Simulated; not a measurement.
Reactions of `C[N](C)[Cd][SH]`.

Gas-phase electronic energies from the program, PBE0-D4/def2-TZVP geometries. CBS: MP2 limit from def2 TZ/QZ plus the TZ coupled-cluster correction, frozen cores. This one scheme is used for every species. DFT in def2-TZVPP. Elements past krypton have def2 core potentials. For Cd, Ga, In outer-core shells are correlated without core-valence functions, which leaves a few kJ/mol of doubt a bond. Scalar relativity is left out up to krypton. Each species was taken in one conformer, which may not be the lowest.

| reaction | PBE-D4 (kcal/mol) | ωB97X-V (kcal/mol) | HF/CBS(def2) (kcal/mol) | CCSD(T)/CBS(def2) (kcal/mol) |
| --- | --- | --- | --- | --- |
| `C[N](C)[Cd][SH]` + H₂S → `[SH][Cd][SH]` + `CNC` | -26.5 | -27.6 | -33.5 | -27.6 |
| `C[N](C)[Cd][SH]` + `[F][Ga]([SH])[Cl]` → `[SH][Cd][Cl]` + `C[N](C)[Ga]([F])[SH]` | -15.4 | -18.1 | -22.2 | -19.3 |
| `C[N](C)[Cd][SH]` + H₂O → `[OH][Cd][SH]` + `CNC` | -6.5 | -7.9 | -11.4 | -6.4 |
| `C[N](C)[Cd][SH]` + `[NH2][Ga]([NH2])[F]` → `[F][Cd][SH]` + `C[N](C)[Ga]([NH2])[NH2]` | 0.9 | 0.4 | -0.4 | -0.7 |
| `C[N](C)[Cd][SH]` + `[OH][In]([OH])[Cl]` → `[OH][Cd][SH]` + `C[N](C)[In]([OH])[Cl]` | -2.5 | -3.5 | -4.1 | -4.6 |
| `C[N](C)[Cd][SH]` + CH₄ → `[CH3][Cd][SH]` + `CNC` | -0.2 | -0.5 | -1.9 | -0.4 |
| `C[N](C)[Cd][SH]` + CH₃SH → `C[S][Cd][N](C)C` + H₂S | 2.6 | 3.6 | 4.9 | 3.1 |
| `C[N](C)[Cd][SH]` + H–F → `[F][Cd][SH]` + `CNC` | -14.3 | -16.9 | -23.3 | -13.8 |
| `C[N](C)[Cd][SH]` + `CNC` → `C[N](C)[Cd][N](C)C` + H₂S | 26.6 | 27.9 | 34.0 | 28.0 |
| `C[N](C)[Cd][SH]` + HCl → `[SH][Cd][Cl]` + `CNC` | -32.2 | -35.6 | -45.1 | -34.7 |

Largest T1 diagnostic: 0.016, for `[OH][In]([OH])[Cl]`.

Wall-clock times of runs on species here (2 to 19 atoms): PBE0-D4/def2-TZVPP single point (21 runs), 0.15 to 24 s each on 2 to 4 threads, plus one NVIDIA H100 GPU for 6 of the runs; PBE0-D4/def2-TZVP vibrational analysis (16 runs), 0.8 s to 4.1 min each on 2 to 4 threads, plus one NVIDIA H100 GPU for 2 of the runs. They ran on various AMD EPYC, Arm Neoverse and Intel Xeon processors (where recorded). Some hosts and some GPUs were shared, and the program was a development build.
